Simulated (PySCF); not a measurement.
## Electron correlation in Md+ (mendelevium, charge +1)

Starting occupation: [Rn] 5f13 7s1, 5f5/2 with m_j = -5/2, -3/2, -1/2, +1/2, +3/2, +5/2, 5f7/2 with m_j = -5/2, -3/2, -1/2, +1/2, +3/2, +5/2, +7/2, 7s1/2 with m_j = +1/2. All numbers are calculated (PySCF 2.14, X2C-1e with screened-nucleus spin-orbit coupling, Gaussian nucleus, in dyall-v2z (26s23p17d12f2g, 282 functions)). Frozen: [Kr] 4d10 4f14; 40 electrons correlated; the 180 highest virtual spinors left out.

MP2 pair energies summed by pair of shells (mhartree):

| pair | energy | share (%) |
| --- | --- | --- |
| 5f5/2-5f7/2 | -260.59 | 14.2 |
| 5f7/2-5f7/2 | -139.29 | 7.6 |
| 5f7/2-6p3/2 | -126.06 | 6.9 |
| 5f5/2-6p3/2 | -109.89 | 6.0 |
| 5f5/2-5f5/2 | -98.30 | 5.4 |
| 5d5/2-5f7/2 | -98.13 | 5.4 |
| 5d5/2-5f5/2 | -85.99 | 4.7 |
| 5f7/2-6p1/2 | -66.71 | 3.6 |
| 5d3/2-5f7/2 | -55.48 | 3.0 |
| 5d3/2-5d5/2 | -51.43 | 2.8 |
| 6p3/2-6p3/2 | -50.74 | 2.8 |
| 5f5/2-6p1/2 | -50.17 | 2.7 |
| 5d3/2-5f5/2 | -45.87 | 2.5 |
| 6p1/2-6p3/2 | -41.65 | 2.3 |
| 5d5/2-5d5/2 | -39.28 | 2.1 |
| 5f7/2-6s1/2 | -36.21 | 2.0 |
| 5d5/2-5p3/2 | -30.38 | 1.7 |
| 5f5/2-6s1/2 | -30.26 | 1.7 |
| 5d5/2-6p3/2 | -29.08 | 1.6 |
| 5f7/2-5p3/2 | -25.77 | 1.4 |
| 5f5/2-5p3/2 | -23.95 | 1.3 |
| 5d5/2-6s1/2 | -21.45 | 1.2 |
| 5d3/2-5p3/2 | -20.27 | 1.1 |
| 5d5/2-6p1/2 | -19.38 | 1.1 |
| 6p3/2-6s1/2 | -18.16 | 1.0 |
| 6p3/2-7s1/2 | -15.28 | 0.8 |
| 5d3/2-5d3/2 | -14.94 | 0.8 |
| 5d5/2-5p1/2 | -14.39 | 0.8 |
| 5d3/2-6p3/2 | -14.10 | 0.8 |
| 5d3/2-6s1/2 | -12.57 | 0.7 |

Total MP2 correlation energy: -1831.2 mhartree.

This basis was not built for core-valence correlation, so the inner-shell part is incomplete.

Run time: the PySCF run behind this took 8.7 s (wall time) on 8 threads of Intel Xeon 6975P-C. The host was shared with other jobs. Work shared with other runs, such as the integrals, isn't counted.
